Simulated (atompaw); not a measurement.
mercury (Hg) PAW (atompaw): all-electron and pseudo phase curves

```
Element                 : Hg (Z = 80)
Generator               : atompaw 4.2.0.5
Type                    : PAW
Functional              : PBEsol
Relativity              : scalar-relativistic
Frozen core             : [Xe] 4f14
Valence charge          : 12
Reference configuration : 5d10 6s2 6p0
Partial waves           : 6s (bound): rc 2.70 bohr; 6s channel at 2.35 Ry: rc 2.70 bohr; 6p (bound, empty): rc 2.70 bohr; 6p channel at 1 Ry: rc 2.70 bohr; 5d (bound): rc 2.70 bohr; 5d channel at 1.05 Ry: rc 1.30 bohr
Local potential         : bessel scheme, radius 2.40 bohr
Core correction         : smooth core density matched at 1.60 bohr
Augmentation charge     : besselshape compensation charge, radius 2.25 bohr; PAW radius 2.70 bohr; waves and projectors: custom rrkj gramschmidtortho
```

The phase is arctan(r·u′/u) with u = r·R(r), unwrapped; energies in Ry, scanned from -3 to 5 Ry. A pole is an energy at which the radial function vanishes at the test radius. The pseudo phase is shifted by a multiple of π to meet the all-electron one at the reference energy, and phase errors are pseudo minus all-electron; the curves can meet again beyond the range given. Levels narrower than the energy grid can be missing from the lists of poles.

```tsv
channel	radius (bohr)	reference energy (Ry)	poles, all-electron	poles, pseudo	unbroken range about the reference energy with phases within 0.05 rad	phase error 1 Ry above the reference energy (rad)
s	2.70	-0.50	0.97	0.97	below 4.2	-0.000
p	2.70	-0.07	2.56	2.54	below 4.3	-0.000
d	2.70	-0.73	-0.51	-0.51	the whole range	+0.000
```

Phases in the d channel:

```
E (Ry)  all-electron  pseudo
 -3.00         1.354   1.355
 -2.76         1.344   1.345
 -2.52         1.331   1.332
 -2.28         1.316   1.317
 -2.04         1.296   1.297
 -1.80         1.270   1.270
 -1.56         1.229   1.230
 -1.32         1.156   1.157
 -1.08         0.960   0.961
 -0.84        -0.327  -0.326
 -0.60        -1.475  -1.474
 -0.36        -1.661  -1.661
 -0.12        -1.742  -1.742
  0.12        -1.798  -1.798
  0.36        -1.848  -1.848
  0.60        -1.901  -1.900
  0.84        -1.963  -1.963
  1.08        -2.045  -2.045
  1.32        -2.161  -2.161
  1.56        -2.342  -2.341
  1.80        -2.644  -2.638
  2.04        -3.116  -3.100
  2.28        -3.635  -3.611
  2.52        -4.002  -3.979
  2.76        -4.221  -4.201
  3.00        -4.356  -4.338
  3.24        -4.445  -4.428
  3.48        -4.508  -4.492
  3.72        -4.556  -4.540
  3.96        -4.593  -4.576
  4.20        -4.623  -4.606
  4.44        -4.648  -4.630
  4.68        -4.670  -4.651
  4.92        -4.689  -4.669
```

The atompaw run behind this took 6.7 s on one thread (processor not recorded).
